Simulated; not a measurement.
Results of a calculation; reference values are marked as such.
Pa4+, configuration [Rn] 5f1.

Level of theory: scalar-relativistic Kohn-Sham, BLYP, spin-polarised, spherical densities, finite nucleus; open shells are filled with parallel spins first (spin-orbit coupling, left out, can overturn this in heavy ions); Fermi nuclear charge, rms radius 5.6995 fm (a radial shooting solver on a logarithmic mesh with Libxc functionals).

Energy parts (Ry):
| part | energy |
|---|---|
| total | -54378.7290 |
| kinetic | 63590.8350 |
| electron-nucleus | -137087.3693 |
| Hartree | 20042.7932 |
| exchange-correlation | -924.9878 |

Orbitals (lengths in bohr, moments of r in powers of bohr; r(90%) holds 90 % of the orbital's charge):
orbital,occ.,eigenvalue (Ry),r(90%),<r^2>
1s down,1,-8300.626,0.0257,0.0002701
1s up,1,-8300.626,0.0257,0.0002701
2s up,1,-1548.003,0.0910,0.004041
2s down,1,-1548.003,0.0910,0.004041
2p up,3,-1292.242,0.0885,0.003591
2p down,3,-1292.242,0.0885,0.003591
3s up,1,-391.4472,0.221,0.02588
3s down,1,-391.4406,0.221,0.02588
3p up,3,-320.2040,0.231,0.02762
3p down,3,-320.1971,0.231,0.02762
3d up,5,-257.1130,0.217,0.02299
3d down,5,-257.1078,0.217,0.02299
4s up,1,-101.0580,0.466,0.1199
4s down,1,-101.0535,0.466,0.1199
4p up,3,-77.75994,0.506,0.1395
4p down,3,-77.75619,0.506,0.1395
4d up,5,-53.88461,0.539,0.1526
4d down,5,-53.88056,0.539,0.1526
4f up,7,-28.44806,0.562,0.1538
4f down,7,-28.44162,0.562,0.1538
5s up,1,-24.42227,0.962,0.5194
5s down,1,-24.39940,0.962,0.5189
5p up,3,-17.26047,1.09,0.6600
5p down,3,-17.22954,1.09,0.6591
5d up,5,-9.61066,1.31,0.9252
5d down,5,-9.57083,1.31,0.9238
6s up,1,-5.98115,2.08,2.428
6s down,1,-5.93776,2.09,2.436
6p up,3,-4.16528,2.51,3.488
6p down,3,-4.13058,2.52,3.508
5f up,1,-2.79502,2.18,2.287
5f down,0,-2.75209,2.19,2.310

The highest occupied level is 5f up at -38.028 eV. Spin moment in Bohr magnetons: 1. Summed over all electrons, <r^2> = 47.61 bohr^2, which gives a Langevin (diamagnetic) susceptibility term of -37.7 x 10^-6 cm^3/mol.

The calculation behind this took 0.28 s on one thread (processor not recorded).
